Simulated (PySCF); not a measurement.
A species of formula C6H13NO2Si has this rotational fingerprint, computed with PBE0/pcSseg-1 in PySCF (dipole) on a GFN2-xTB geometry, gas phase:

- Rotational constants: A = 2987, B = 550.5, C = 514.2 MHz
- Dipole components: |μa| = 2.32 D, |μb| = 0.95 D, |μc| = 1.95 D
- Inertial defect: -104.50 u·Å²
- κ: -0.97

Problem. Which structure is it? (One computed conformer of each.)
A. `[CH3:1][CH:2]([CH3:3])[C@@H:4]1[CH2:5][Si@@H:6]([C:7]([NH2:8])=[O:9])[O:10]1` with C1–C2–C4–C5 167°, C5–Si6–C7–N8 77°, Si6–C7–N8–H 176° and 6°, C2–C4–C5–Si6 -110°, C4–C5–Si6–C7 -115°, C5–Si6–O10–C4 8°, C2–C4–O10–Si6 111°
B. `[CH3:1][CH2:2][CH2:3][C@@H:4]1[CH2:5][Si@H:6]([C:7]([NH2:8])=[O:9])[O:10]1` with C1–C2–C3–C4 178°, C2–C3–C4–C5 -74°, C5–Si6–C7–N8 -73°, Si6–C7–N8–H -9° and -175°
C. `[CH3:1][CH2:2][CH2:3][O:4][Si@@:5]([CH3:6])([C:7]#[N:8])[O:9][CH3:10]` with C1–C2–C3–O4 -68°, C2–C3–O4–Si5 159°, C3–O4–Si5–C6 -55°, O4–Si5–O9–C10 -176°
D. `[CH2:1]=[CH:2][O:3][SiH2:4][CH2:5][C:6](=[O:7])[N:8]([CH3:9])[CH3:10]` with C1–C2–O3–Si4 0°, C2–O3–Si4–C5 180°, O3–Si4–C5–C6 178°, Si4–C5–C6–O7 5°, C5–C6–N8–C9 2°
E. `[H]/[N:10]=[CH:9]/[C:6]([SiH2:5][C:3]([O:2][CH3:1])=[O:4])([CH3:7])[CH3:8]` with C1–O2–C3–O4 0°, O2–C3–Si5–C6 119°, C3–Si5–C6–C7 66°, Si5–C6–C9–N10 -96°

Solution. A. It is CC(C)[C@@H]1C[Si@@H](C(N)=O)O1, a near-prolate asymmetric top, point group C1. The candidates at the same level (rigid rotor, commonest isotopes):

```csv
SMILES,A (MHz),B (MHz),C (MHz),μa (D),μb (D),μc (D),Δ (u·Å²),point group,rotor
[H]/N=C/C(C)(C)[SiH2]C(=O)OC,1819,703.6,642.4,1.30,0.70,0.22,-209.46,C1,asymmetric top
CCCO[Si@@](C)(C#N)OC,1534,671.0,575.8,1.46,2.35,2.06,-204.82,C1,asymmetric top
CC(C)[C@@H]1C[Si@@H](C(N)=O)O1,2987,550.5,514.2,2.32,0.95,1.95,-104.50,C1,near-prolate asymmetric top
CCC[C@@H]1C[Si@H](C(N)=O)O1,2426,517.9,477.1,3.36,1.04,0.30,-124.77,C1,near-prolate asymmetric top
C=CO[SiH2]CC(=O)N(C)C,3737,450.2,407.2,3.16,2.96,0.11,-16.81,C1,near-prolate asymmetric top
```

`C=CO[SiH2]CC(=O)N(C)C` has A 25 % too high; `CCC[C@@H]1C[Si@H](C(N)=O)O1` has A 19 % too low; `[H]/N=C/C(C)(C)[SiH2]C(=O)OC` has A 39 % too low; `CCCO[Si@@](C)(C#N)OC` has A 49 % too low. No structure here is proved a minimum.

Time and hardware: 5 timed runs behind this (PBE0/pcSseg-1 NMR shielding; inputs of 23 atoms) took 68 s to 3.8 min of wall time each (median 2.1 min), on one thread of various Arm Neoverse and Intel Xeon processors (where recorded). Some hosts were shared with other jobs.
